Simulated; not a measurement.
Effect of the nuclear size on neutral radium, [Rn] 7s2. Calculated with a radial shooting solver on a logarithmic mesh with Libxc functionals: Dirac Kohn-Sham, BLYP, spin-unpolarised, spherical densities, finite nucleus; Fermi nuclear charge, rms radius 5.7211 fm. The rms radius is varied about that value; shifts are against it.

rms radius (fm)  total energy shift (eV)  density at nucleus (e/bohr^3)  1s1/2 shift (meV)  2s1/2 shift (meV)  5p1/2 shift (meV)  6s1/2 shift (meV)  6p1/2 shift (meV)  7s1/2 shift (meV)  7p1/2 (empty) shift (meV)
4.697                              -81.4                      4.906e+06             -31900              -5150              0.783              -11.4               1.81             -0.589                      0.537
5.2348                             -39.6                      4.642e+06             -15500              -2510              0.377              -5.53              0.882             -0.287                      0.261
5.7211                                 0                      4.436e+06              0.000              0.000              0.000              0.000              0.000              0.000                      0.000
6.1445                              35.9                      4.277e+06              14100               2270             -0.334               5.01             -0.797              0.260                     -0.237
6.5621                              72.5                      4.135e+06              28400               4580             -0.668               10.1              -1.61              0.525                     -0.478

Slopes of the eigenvalues against <r^2> in GHz/fm^2, as finite differences over the two radii next to the reference (eigenvalue slopes, not the field-shift constants of lines): 1s1/2 691000, 2s1/2 112000, 5p1/2 -16.6, 6s1/2 246, 6p1/2 -39.2, 7s1/2 12.8, 7p1/2 (empty) -11.6.

Cost: 5 timed runs behind this took 0.2 to 0.21 s of wall time each (median 0.21 s), on one thread (processor not recorded).
